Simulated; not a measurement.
`CC(C)BO` + `FC1BN1` → `CN1BC1F` + `CCBO`  (substitution at a C–C bond)

Calculated with an electronic-structure code (gas phase, PBE0-D4/def2-TZVP geometries, no zero-point term in ΔE). CCSD(T)/CBS adds triple-zeta CCSD(T) − MP2 to the extrapolated MP2 energy (def2 sets, frozen cores). Functionals use def2-TZVPP. B3LYP here is the variant with VWN-RPA as its local correlation; programs differ in this. One conformer a species, not always the lowest.

```json
{"level": "B3LYP-D4", "ΔE (kJ/mol)": "2.3"}
{"level": "MP2/def2-SVP", "ΔE (kJ/mol)": "7.1"}
{"level": "HF/def2-TZVPP", "ΔE (kJ/mol)": "0.5"}
{"level": "HF/CBS(def2)", "ΔE (kJ/mol)": "0.5"}
```

(1) What does CCSD(T)/CBS give? (Best estimate.)

Largest T1 diagnostic among the species: 0.014.

Results:

(1) The program gave: +9.0 kJ/mol. The listed levels differ from it by -6.7, -1.9, -8.5, -8.5 kJ/mol.

From BLYP to BHLYP (50 % exact exchange), in def2-TZVPP and without D4, ΔE moves by +4.8 kJ/mol. Leaving LDA and LC-ωPBE aside and taking each functional with its dispersion term where it has one, the values, not all of them listed here, spread over 7.7 kJ/mol, from BLYP-D4 to ωB97M-V. LDA lies +4.3 kJ/mol from PBE without D4.

CCSD(T)/CBS has its own doubt, a few kJ/mol and more with outer-core shells, so smaller differences from it don't rank the levels.

Wall times of runs on species here (7 to 14 atoms): LC-wPBE/def2-TZVPP single point (3 runs), 2.2 to 11 s each; PBE0-D4/def2-TZVP vibrational analysis (4 runs), 60 s to 9.2 min each. They ran on 2 to 4 threads of AMD EPYC or Arm Neoverse V1 (where recorded). Some hosts were shared, and the program was a development build.
